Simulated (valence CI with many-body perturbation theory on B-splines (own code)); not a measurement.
## At²⁺: electric-dipole lines

Method: configuration interaction combined with many-body perturbation theory (CI+MBPT): five valence electrons over a frozen Dirac-Fock core [Xe] 4f14 5d10, a basis of 11 s, 11 p, 10 d, 8 f, 5 g, 2 h functions for each j, with the one-electron correlation potential Σ1 (screened to all orders), the two-electron term Σ2, the three-electron term Σ3, Breit, model QED; selected single and double excitations, second order for the rest, scaled by the run's own slope (own B-spline code, finite nucleus).

No measured levels were compared; by estimate levels hold to about 250 cm⁻¹ or 0.2 % of their energy and the worst to 1 %, as in measured heavy ions of charge 2 to 7. Among the levels kept, up to 3100 cm⁻¹ of a level comes from second order outside the variational space, and about a tenth of that is noise between levels of different J, which matters for small intervals.

Lines 351 to 400 of 598 in falling wavelength, among levels below 23.977 eV, chosen from the strongest by gf and those to the six lowest levels. Wavelengths and rates use the calculated energies, so an error of 200 cm⁻¹ moves a line at 2798 Å by 0.56 % and its rate by three times that or more. Electric multipoles are in the length gauge, E1 and E2 with the static RPA response of the core. Weak lines are less certain than strong ones. Lines between different terms over intervals too small for the method are left out, as are lines whose strength nearly cancels. Where a level lies close to another of its J and parity, the split of strength between their lines is uncertain. The highest levels of a list are the least certain.

Levels are named by their leading jj configuration (3d3/2^4 stands for four electrons in 3d with j = 3/2), which in mixed levels can hold well under half, so a name can repeat and another be missing. Letters in brackets count levels of one name in rising energy.

```
λ vac (Å)                               Upper                               Lower   A (s⁻¹)  log gf  Branch %
     2798  (6s^2 6p1/2 6p3/2 7d3/2) J=5/2 [b]  (6s^2 6p1/2 6p3/2 7p1/2) J=3/2 [b]  6.81e+07   -0.32       3.2
     2766     (6s^2 6p1/2 6p3/2 8s) J=3/2 [b]  (6s^2 6p1/2 6p3/2 7p1/2) J=3/2 [a]  4.86e+07   -0.65       1.4
     2753  (6s^2 6p1/2 6p3/2 7d3/2) J=5/2 [a]  (6s^2 6p1/2 6p3/2 7p1/2) J=3/2 [a]  3.86e+08    0.42      27.9
     2747          (6s^2 6p1/2^2 7d3/2) J=3/2          (6s^2 6p1/2^2 7p1/2) J=1/2  4.20e+08    0.28      38.3
     2746      (6s^2 6p1/2 6p3/2 7d3/2) J=7/2      (6s^2 6p1/2 6p3/2 7p1/2) J=5/2  3.54e+08    0.51      65.8
     2735  (5f7/2 6s^2 6p1/2 6p3/2) J=7/2 [b]  (6s^2 6p1/2 6p3/2 6d3/2) J=5/2 [b]  1.19e+08    0.03      21.9
     2734  (6s^2 6p1/2 6p3/2 7d3/2) J=3/2 [b]  (6s^2 6p1/2 6p3/2 7p1/2) J=3/2 [b]  1.33e+08   -0.23       4.6
     2725      (5f7/2 6s^2 6p1/2 6p3/2) J=3/2      (6s^2 6p1/2 6p3/2 6d5/2) J=1/2  1.79e+08   -0.10      32.5
     2714  (6s^2 6p1/2 6p3/2 7d3/2) J=1/2 [b]  (6s^2 6p1/2 6p3/2 7p1/2) J=3/2 [b]  1.55e+08   -0.47       5.4
     2699  (6s^2 6p1/2 6p3/2 7d3/2) J=3/2 [a]  (6s^2 6p1/2 6p3/2 7p1/2) J=3/2 [a]  8.68e+07   -0.42       2.0
     2682  (5f5/2 6s^2 6p1/2 6p3/2) J=5/2 [b]  (6s^2 6p1/2 6p3/2 6d3/2) J=5/2 [b]  9.39e+07   -0.22      15.9
     2661  (5f7/2 6s^2 6p1/2 6p3/2) J=7/2 [a]  (6s^2 6p1/2 6p3/2 6d5/2) J=5/2 [a]  1.87e+08    0.20      38.1
     2660  (6s^2 6p1/2 6p3/2 7d3/2) J=5/2 [b]      (6s^2 6p1/2 6p3/2 7p1/2) J=5/2  1.66e+08    0.03       7.8
     2657     (6s^2 6p1/2 6p3/2 8s) J=3/2 [b]      (6s^2 6p1/2 6p3/2 7p1/2) J=1/2  4.99e+07   -0.67       1.5
     2641  (5f5/2 6s^2 6p1/2 6p3/2) J=5/2 [a]     (6s^2 6p1/2 6p3/2 7s) J=3/2 [c]  4.48e+07   -0.55       8.5
     2631  (6s^2 6p1/2 6p3/2 7d3/2) J=1/2 [a]      (6s^2 6p1/2 6p3/2 7p1/2) J=1/2  2.90e+08   -0.22      17.1
     2602  (6s^2 6p1/2 6p3/2 7d3/2) J=3/2 [b]      (6s^2 6p1/2 6p3/2 7p1/2) J=5/2  8.14e+07   -0.48       2.8
     2601  (6s^2 6p1/2 6p3/2 7d5/2) J=3/2 [b]  (6s^2 6p1/2 6p3/2 7p1/2) J=3/2 [b]  4.51e+07   -0.74       1.4
     2595  (6s^2 6p1/2 6p3/2 7d3/2) J=3/2 [a]      (6s^2 6p1/2 6p3/2 7p1/2) J=1/2  1.11e+08   -0.35       2.5
     2578  (5f7/2 6s^2 6p1/2 6p3/2) J=7/2 [a]      (6s^2 6p1/2 6p3/2 6d3/2) J=7/2  3.50e+07   -0.55       7.1
     2563  (5f5/2 6s^2 6p1/2 6p3/2) J=7/2 [b]  (6s^2 6p1/2 6p3/2 6d3/2) J=5/2 [b]  2.58e+07   -0.69       7.7
     2554      (5f5/2 6s^2 6p1/2 6p3/2) J=9/2      (6s^2 6p1/2 6p3/2 6d5/2) J=9/2  8.04e+07   -0.10      16.3
     2532  (6s^2 6p1/2 6p3/2 7d5/2) J=7/2 [b]      (6s^2 6p1/2 6p3/2 7p1/2) J=5/2  3.24e+07   -0.60       1.2
     2494  (5f5/2 6s^2 6p1/2 6p3/2) J=7/2 [a]  (6s^2 6p1/2 6p3/2 6d5/2) J=7/2 [a]  5.05e+07   -0.42      10.0
     2473  (5f5/2 6s^2 6p1/2 6p3/2) J=5/2 [a]     (6s^2 6p1/2 6p3/2 7s) J=3/2 [b]  7.64e+07   -0.38      14.5
     2464          (5f7/2 6s^2 6p1/2^2) J=7/2          (6s^2 6p1/2^2 6d5/2) J=5/2  4.51e+08    0.52      90.1
     2456  (5f7/2 6s^2 6p1/2 6p3/2) J=9/2 [a]  (6s^2 6p1/2 6p3/2 6d5/2) J=7/2 [a]  5.08e+08    0.66      99.1
     2443     (5f7/2 6s^2 6p1/2 6p3/2) J=11/2      (6s^2 6p1/2 6p3/2 6d5/2) J=9/2  5.50e+08    0.77     100.0
     2413  (5f5/2 6s^2 6p1/2 6p3/2) J=3/2 [a]  (6s^2 6p1/2 6p3/2 6d5/2) J=3/2 [a]  5.45e+07   -0.72       9.2
     2411      (5f5/2 6s^2 6p1/2 6p3/2) J=9/2      (6s^2 6p1/2 6p3/2 6d3/2) J=7/2  4.07e+08    0.55      82.4
     2405  (5f5/2 6s^2 6p1/2 6p3/2) J=7/2 [a]  (6s^2 6p1/2 6p3/2 6d3/2) J=5/2 [a]  3.80e+08    0.42      75.2
     2378  (5f7/2 6s^2 6p1/2 6p3/2) J=5/2 [a]  (6s^2 6p1/2 6p3/2 6d5/2) J=3/2 [a]  3.40e+08    0.24      68.1
     2344  (5f5/2 6s^2 6p1/2 6p3/2) J=3/2 [a]  (6s^2 6p1/2 6p3/2 6d3/2) J=1/2 [a]  3.27e+08    0.03      55.6
     2342          (5f5/2 6s^2 6p1/2^2) J=5/2          (6s^2 6p1/2^2 6d3/2) J=3/2  5.60e+08    0.44      95.0
     2332  (5f7/2 6s^2 6p1/2 6p3/2) J=7/2 [b]  (6s^2 6p1/2 6p3/2 6d5/2) J=5/2 [a]  1.80e+08    0.07      33.2
     2325  (5f7/2 6s^2 6p1/2 6p3/2) J=7/2 [a]  (6s^2 6p1/2 6p3/2 6d3/2) J=5/2 [a]  4.66e+07   -0.52       9.5
     2289      (6s^2 6p1/2 6p3/2 7d5/2) J=9/2          (5f7/2 6s^2 6p1/2^2) J=7/2  2.35e+07   -0.73       5.3
     2267  (5f7/2 6s^2 6p1/2 6p3/2) J=7/2 [b]      (6s^2 6p1/2 6p3/2 6d3/2) J=7/2  1.28e+08   -0.10      23.5
     2254          (6s^2 6p1/2^2 6g9/2) J=9/2          (5f7/2 6s^2 6p1/2^2) J=7/2  1.38e+08    0.02      63.3
     2206  (5f5/2 6s^2 6p1/2 6p3/2) J=7/2 [b]  (6s^2 6p1/2 6p3/2 6d5/2) J=5/2 [a]  3.17e+07   -0.73       9.4
     2200  (5f5/2 6s^2 6p1/2 6p3/2) J=5/2 [b]     (6s^2 6p1/2 6p3/2 7s) J=3/2 [c]  5.36e+07   -0.63       9.1
     2187          (6s^2 6p1/2^2 6g7/2) J=7/2          (5f5/2 6s^2 6p1/2^2) J=5/2  1.59e+08   -0.04      75.7
     2156  (5f5/2 6s^2 6p1/2 6p3/2) J=5/2 [a]  (6s^2 6p1/2 6p3/2 6d3/2) J=3/2 [a]  2.89e+08    0.08      55.0
     2151  (5f7/2 6s^2 6p1/2 6p3/2) J=5/2 [b]  (6s^2 6p1/2 6p3/2 6d5/2) J=5/2 [a]  1.08e+08   -0.35      21.9
     2143  (5f5/2 6s^2 6p1/2 6p3/2) J=3/2 [b]     (6s^2 6p1/2 6p3/2 7s) J=3/2 [c]  1.45e+08   -0.40      25.7
     2131  (5f5/2 6s^2 6p1/2 6p3/2) J=3/2 [a]         (6s^2 6p1/2 6p3/2 7s) J=1/2  8.49e+07   -0.64      14.4
     2128  (5f7/2 6s^2 6p1/2 6p3/2) J=9/2 [b]      (6s^2 6p1/2 6p3/2 6d3/2) J=7/2  3.35e+07   -0.64       8.7
     2083  (5f5/2 6s^2 6p1/2 6p3/2) J=5/2 [b]     (6s^2 6p1/2 6p3/2 7s) J=3/2 [b]  5.59e+07   -0.66       9.5
     2070  (5f7/2 6s^2 6p1/2 6p3/2) J=5/2 [b]     (6s^2 6p1/2 6p3/2 7s) J=3/2 [c]  4.83e+07   -0.73       9.8
     2039  (5f5/2 6s^2 6p1/2 6p3/2) J=3/2 [a]  (6s^2 6p1/2 6p3/2 6d3/2) J=3/2 [a]  7.71e+07   -0.72      13.1
```

The calculation behind this needed 10 min of wall time on one thread of Intel Xeon at 2.3 GHz. The host was shared, so the time is rough.
